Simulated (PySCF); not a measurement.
C₇H₁₆O.
Geometry (GFN2-xTB, Å), atoms numbered from 1 in this order:
```
atom  x, y, z in Å
C1    -1.909   -1.140    0.725
C2    -1.320   -0.227   -0.351
C3    -1.756    1.215   -0.108
C4     0.213   -0.391   -0.455
C5     0.737    0.232   -1.751
C6     0.980    0.136    0.783
C7     2.330   -0.571    0.937
O8     1.150    1.536    0.786
H9    -1.586   -2.169    0.580
H10   -1.609   -0.822    1.720
H11   -2.995   -1.114    0.680
H12   -1.733   -0.551   -1.315
H13   -1.473    1.857   -0.938
H14   -2.838    1.261   -0.002
H15   -1.302    1.608    0.797
H16    0.411   -1.468   -0.503
H17    1.809    0.073   -1.856
H18    0.246   -0.226   -2.606
H19    0.537    1.300   -1.782
H20    0.388   -0.064    1.681
H21    2.861   -0.156    1.791
H22    2.947   -0.435    0.050
H23    2.185   -1.635    1.100
H24    1.717    1.772    0.044
```

Level of theory: PBE0/pcSseg-1 in PySCF (dipole) on a GFN2-xTB geometry, gas phase.

Masses are those of the commonest isotopes; rigid-rotor values at the optimised geometry. The values belong to one conformer with, in the numbering `[CH3:1][CH:2]([CH3:3])[C@@H:4]([CH3:5])[C@@H:6]([CH3:7])[OH:8]`, C1–C2–C4–C5 165°, C2–C4–C6–C7 155°, C4–C6–O8–H -65°.

Question: What are A, B and C (MHz)?

Answer: Ia = 198.61, Ib = 358.91, Ic = 376.96 u·Å²; 505379 MHz·u·Å²/I gives A = 2545, B = 1408, C = 1341 MHz.

Question: Classify the top.

Answer: An asymmetric top: κ = (2 × 1408 − 2545 − 1341)/(2545 − 1341) = -0.89.

Question: Is it planar, by Δ = Ic − Ia − Ib?

Answer: Not planar: Δ = Ic − Ia − Ib = -180.56 u·Å². For a rigid frame Δ = −2 Σ m c², so Σ m c² = 90.28 u·Å² lies off the ab plane: 21.78 from hydrogen and 68.50 from heavier atoms. The atom farthest from that plane is 2.17 Å away.

Question: Give the other two planar moments, Paa and Pbb, and the rms extents of the mass along the axes.

Answer: Paa = Σ m a² = (Ib + Ic − Ia)/2 = 268.63 and Pbb = Σ m b² = (Ia + Ic − Ib)/2 = 108.33 u·Å². With the mass M = 116.12 u, the rms extents √(P/M) along a, b and c are 1.52, 0.97, 0.88 Å.

Question: List the rotational levels J(Ka,Kc) to J = 4 (MHz).

Answer: Above 0(0,0):
J = 1: 1(0,1) 2749, 1(1,1) 3885, 1(1,0) 3953
J = 2: 2(0,2) 8243, 2(1,2) 9315, 2(1,1) 9518, 2(2,1) 12927, 2(2,0) 12930
J = 3: 3(0,3) 16478, 3(1,3) 17459, 3(1,2) 17863, 3(2,2) 21173, 3(2,1) 21188, 3(3,1) 27026, 3(3,0) 27026
J = 4: 4(0,4) 27444, 4(1,4) 28313, 4(1,3) 28987, 4(2,3) 32166, 4(2,2) 32210, 4(3,2) 38027, 4(3,1) 38027, 4(4,1) 46213, 4(4,0) 46213
Those of J = 1 are B + C, A + C and A + B.

Question: Predict some low-J microwave lines.

Answer: The dipole components are |μa| = 0.35 D, |μb| = 0.04 D, |μc| = 1.55 D. Intensities carry the squares of the components, which stand as 0.05 : 0.00 : 1.00 (a : b : c). Some lines, for components of 0.1 D or more:

| type | branch | J(Ka,Kc) | MHz | lower level (cm⁻¹) |
| --- | --- | --- | --- | --- |
| a | Q | 3(1,2) ← 3(1,3) | 404 | 0.582 |
| a | Q | 5(1,4) ← 5(1,5) | 1009 | 1.397 |
| c | Q | 2(1,2) ← 2(0,2) | 1072 | 0.275 |
| c | Q | 2(2,1) ← 2(1,1) | 3410 | 0.317 |
| a | R | 2(1,1) ← 1(1,0) | 5565 | 0.132 |
| a | R | 3(0,3) ← 2(0,2) | 8235 | 0.275 |
| c | Q | 5(5,1) ← 5(4,1) | 10526 | 2.000 |
| a | R | 4(3,1) ← 3(3,0) | 11001 | 0.902 |
| c | R | 3(2,1) ← 2(1,1) | 11670 | 0.317 |
| a | R | 5(2,4) ← 4(2,3) | 13737 | 1.073 |
| a | R | 5(4,2) ← 4(4,1) | 13750 | 1.542 |
| a | R | 5(4,1) ← 4(4,0) | 13750 | 1.542 |
| a | R | 5(3,2) ← 4(3,1) | 13755 | 1.268 |
| a | R | 5(2,3) ← 4(2,2) | 13794 | 1.074 |
| a | R | 5(1,4) ← 4(1,3) | 13899 | 0.967 |
| c | R | 4(3,1) ← 3(2,1) | 16840 | 0.707 |
| c | R | 4(4,0) ← 3(3,0) | 19187 | 0.902 |
| c | R | 4(4,1) ← 3(3,1) | 19187 | 0.901 |

Question: Estimate the classical rotational partition function at 25 K, 200 K and 500 K.

Answer: Point group C1, symmetry number σ = 1; q = (√π/σ)·√((kT/h)³/(ABC)), k/h = 20836.6 MHz/K: 9610 at 25 K, 218000 at 200 K, 860000 at 500 K.

No frequency check. No vibrational averaging or centrifugal distortion is included, and the geometry carries the error of its method. A rigid rotor knows nothing of internal rotation, which can split or shift real lines.

Time: 41 s. Hardware: one thread of an Arm Neoverse V1, on a shared host. This is the PBE0/pcSseg-1 job that gave the dipole, with the shieldings it also computed.
